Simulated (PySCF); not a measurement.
# 29Si chemical shifts

- GIAO PBE0/pcSseg-1 shieldings
- GFN2-xTB structure
- run in PySCF 2.14.0 with density-fitted response routines
- one conformer, in vacuum, averaged over atoms made equivalent by symmetry, fast rotation or ring inversion, relativity neglected

Shieldings were converted by a linear fit to measured shifts: 29Si (scatter 8.9 ppm rms, 25.8 ppm with the 6 outliers that the fit left out vs TMS, solution or neat liquid). A few per cent of atoms miss by over 2 rms, more outside the fitted compound classes.

Question: Give the 29Si shifts of `CC(C)(C[SiH2][SiH3])N[SiH3]`, `CC[SiH2][Si@@H](CC)[SiH2]N`, `C#C[SiH](O[SiH3])O[SiH3]`, `C[C@H]([SiH2]N[SiH3])[SiH](C)C`, `F[Si@H](SC[SiH3])C1CC1`, `FC(F)[Si@H]1C[SiH2][SiH2]1`.

Answer: 
```tsv
compound	environment	δ (ppm)
[CH3:1][C:2]([CH3:3])([CH2:4][SiH2:5][SiH3:6])[NH:7][SiH3:8]	Si8: silicon bonded to N, 3 H	-62.1
[CH3:1][C:2]([CH3:3])([CH2:4][SiH2:5][SiH3:6])[NH:7][SiH3:8]	Si5: silicon bonded to C, Si, 2 H	-78.1
[CH3:1][C:2]([CH3:3])([CH2:4][SiH2:5][SiH3:6])[NH:7][SiH3:8]	Si6: silicon bonded to Si, 3 H	-101.4
[CH3:1][CH2:2][SiH2:3][Si@@H:4]([CH2:5][CH3:6])[SiH2:7][NH2:8]	Si7: silicon bonded to N, Si, 2 H	-50.9
[CH3:1][CH2:2][SiH2:3][Si@@H:4]([CH2:5][CH3:6])[SiH2:7][NH2:8]	Si3: silicon bonded to C, Si, 2 H	-59.2
[CH3:1][CH2:2][SiH2:3][Si@@H:4]([CH2:5][CH3:6])[SiH2:7][NH2:8]	Si4: silicon bonded to C, 2 Si, H	-70.6
[CH:1]#[C:2][SiH:3]([O:4][SiH3:5])[O:6][SiH3:7]	Si5/7: silicon bonded to O, 3 H (×2)	-43.0
[CH:1]#[C:2][SiH:3]([O:4][SiH3:5])[O:6][SiH3:7]	Si3: silicon bonded to C, 2 O, H	-62.7
[CH3:1][C@H:2]([SiH2:3][NH:4][SiH3:5])[SiH:6]([CH3:7])[CH3:8]	Si6: silicon bonded to 3 C, H	-21.2
[CH3:1][C@H:2]([SiH2:3][NH:4][SiH3:5])[SiH:6]([CH3:7])[CH3:8]	Si3: silicon bonded to C, N, 2 H	-26.4
[CH3:1][C@H:2]([SiH2:3][NH:4][SiH3:5])[SiH:6]([CH3:7])[CH3:8]	Si5: silicon bonded to N, 3 H	-52.4
[F:1][Si@H:2]([S:3][CH2:4][SiH3:5])[CH:6]1[CH2:7][CH2:8]1	Si2: silicon bonded to C, F, S, H	13.2
[F:1][Si@H:2]([S:3][CH2:4][SiH3:5])[CH:6]1[CH2:7][CH2:8]1	Si5: silicon bonded to C, 3 H	-67.4
[F:1][CH:2]([F:3])[Si@H:4]1[CH2:5][SiH2:6][SiH2:7]1	Si4: silicon bonded to 2 C, Si, H, in a 4-membered ring	-26.1
[F:1][CH:2]([F:3])[Si@H:4]1[CH2:5][SiH2:6][SiH2:7]1	Si6: silicon bonded to C, Si, 2 H, in a 4-membered ring	-54.2
[F:1][CH:2]([F:3])[Si@H:4]1[CH2:5][SiH2:6][SiH2:7]1	Si7: silicon bonded to 2 Si, 2 H, in a 4-membered ring	-68.1
```

Question: Order these by 29Si shift, lowest first.
A. F[C@@H]1C[SiH2]1
B. C=CC/C(=C/O[SiH3])C(F)F
C. C[Si](C)(O)S
D. CSc1nn([SiH3])nc1C

Answer: A (-129.6 ppm, silicon bonded to 2 C, 2 H, in a 3-membered ring), D (-45.8 ppm, silicon bonded to N, 3 H), B (-34.3 ppm, silicon bonded to O, 3 H), C (16.2 ppm, silicon bonded to 2 C, O, S).

Time and hardware: 10 timed runs behind this (PBE0/pcSseg-1 NMR shielding; inputs of 9 to 25 atoms) took 21 s to 3.5 min of wall time each (median 84 s), on one thread of Arm Neoverse N1 or Intel Xeon at 2.5 GHz (where recorded). Some hosts were shared with other jobs, which can slow a run.
